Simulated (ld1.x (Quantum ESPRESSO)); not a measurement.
## Configuration tests for Br (RRKJ)

- Element: Br
- Generator: ld1.x (Quantum ESPRESSO) 7.5
- Type: norm-conserving RRKJ (Kleinman–Bylander form)
- Functional: PBE
- Relativity: scalar-relativistic
- Frozen core: [Ar] 3d10
- Valence charge: 7
- Reference configuration: 4s2 4p5
- Partial waves: 4s (bound): rc 1.50 bohr; 4p (bound): rc 1.30 bohr; 4d channel at 0.4 Ry: rc 1.45 bohr
- Local potential: all-electron potential smoothed inside 1.45 bohr (lloc = -1)
- Core correction: Bessel-smoothed model core inside 0.60 bohr
- rho0: 0.001

Energies are relative to the spin-unpolarised reference configuration 4s2 4p5; without spin polarisation the order of configurations can differ from experiment.

```csv
valence configuration,charge,ΔE all-electron (eV),error AE − PS (meV)
4s2 4p4,+1,12.554,+0.6
4s2 4p3,+2,35.314,+5.1
4s2 4p2,+3,69.297,+4.7
4s1 4p5,+1,25.558,+3.9
4s2 4p5.3,-0.3,-1.963,+0.5
4s2 4p4.5,+0.5,5.075,-0.3
4s1 4p6,0,12.371,0.0
```

Timing: the run behind this took 1.6 s on one thread (processor not recorded).
